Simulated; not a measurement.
PBE against CCSD(T) for hydrogen bromide. Each level is taken at its own relaxed geometries (where no basis is named, def2-TZVP; correlated levels with the program's default frozen cores; DFT functionals carry a dispersion term only where D3 is named).

The structure compared is the lowest at CCSD(T) among those that both levels reach and that pass the checks made (modes over 15 cm⁻¹, clear bonding, no singlet with degenerate open orbitals and, where defined, T1 under 0.022 for singlets or 0.03 for open shells and <S²> within 0.1 of the pure value). Its geometry at CCSD(T):

```xyz
2

Br     0.7100     0.0104     0.0186
H     -0.7100    -0.0104    -0.0186
```
Charge 0, spin multiplicity 1.

```json
[
 {"quantity": "mean Br–H bond of the singlet (Å)", "PBE": "[?]", "r2SCAN": "1.421", "r2SCANh": "1.418", "B3LYP (VWN5)": "1.425", "PBE0": "1.421", "CAM-B3LYP": "1.419", "MP2": "1.413", "CCSD(T)": "1.421"},
 {"quantity": "highest mode of the singlet (cm⁻¹)", "PBE": "[?]", "r2SCAN": "2650", "r2SCANh": "2674", "B3LYP (VWN5)": "2615", "PBE0": "2668", "CAM-B3LYP": "2668", "MP2": "2734", "CCSD(T)": "2665"}
]
```

Problem. Estimate the withheld PBE values from the levels shown.

Solution. 
- mean Br–H bond of the singlet (Å), PBE: 1.433
- highest mode of the singlet (cm⁻¹), PBE: 2572

PBE − CCSD(T): mean Br–H bond of the singlet (Å) +0.012; highest mode of the singlet (cm⁻¹) -93.

Singlets are restricted at MP2, CCSD(T). Singlets are unrestricted at PBE, r2SCAN, r2SCANh, B3LYP (VWN5), PBE0, CAM-B3LYP. CCSD(T) started from a stationary point reached with r2SCANh/def2-TZVP; MP2 started from a stationary point reached with r2SCANh/def2-TZVP. Multiplicity 3 is left out (a loose contact at CCSD(T)). Multiplicity 5 is left out (unconverged or unlike at the two levels, or too high above the lowest end found). 

CCSD(T) is a level with limits of its own, so these are differences from it and not errors. Atoms up to krypton are treated without relativity. Differences are taken before rounding.
Bonds are judged by distance (1.2 times the sum of covalent radii, 1.32 for bridging hydrogen, 1.5 where pieces are held stiffly; atoms across a flat four-ring of two O, N, S or halogen bridges, and doubly bridged s-block atoms, are not joined).
